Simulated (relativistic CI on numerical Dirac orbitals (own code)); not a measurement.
**What each ingredient does to the levels of Sg¹⁰²⁺**

Base calculation: Dirac-Coulomb-Breit CI, separate exchange-only KLI orbitals for each configuration, QED by a radiative potential, unscaled Slater integrals.

Configurations in the expansion (outside the closed core 1s2): 2s2, 2s.2p, 2p2, 2p.3s, 2p.3p, 2s.3s, 2s.3p, 2s.3d, 2s.4s, 2s.4p, 2s.4d, 2s.4f, 2s.5s, 2s.5p, 3s2, 2s.5d, 2s.5f, 2s.5g, 3s.3p, 3p2. Levels of other configurations are missing.

Variants: (1) Breit term removed. Shifts of the energy above 2s2 1S_0, in eV, for the lowest level and the first level of each name with at least 55 % of one term (blank where a level changes its place among those of its configuration and J or its character, or is not in the variant):

| Level | Base | Δ(1) |
| --- | --- | --- |
| 2s2 1S_0 | 0.0 | 0.0 |
| 2s.2p 3P°_0 | 317.5 | -71.5 |
| 2s.2p 3P°_1 | 358.1 | -48.6 |
| 2p2 3P_0 | 878.7 | -149.5 |
| 2s.2p 3P°_2 | 8834.3 | +36.6 |
| 2s.2p 1P°_1 | 8988.4 | +22.3 |
| 2p2 3P_1 | 9306.5 | -47.2 |
| 2p2 1D_2 | 9317.9 | -21.4 |
| 2p2 3P_2 | 17867.5 | +50.8 |
| 2p2 1S_0 | 17982.1 | +20.9 |
| 2s.3s 3S_1 | 27016.1 | +57.8 |
| 2s.3s 1S_0 | 27088.0 | +50.4 |
| 2s.3p 3P°_1 | 27151.1 | +42.0 |
| 2s.3p 3P°_0 | 27158.9 | +31.0 |

At this charge energies of transitions that change n are usually good to better than 1 %, and those within a shell (Δn = 0) to a few per cent.

Ionisation energy from the two ground configurations alone: base 46601 eV; Breit term removed 46674.9 eV. The NIST ASD value (theoretical) is 46600 eV.

LS names give the leading component of a level, which can be under half, so a name can repeat, a term be missing and a line seem to break the LS rules.

Time and hardware: of two timed runs behind this, the shorter needed 0.3 s of wall time and the longer 1.2 s, on one thread (processor not recorded).
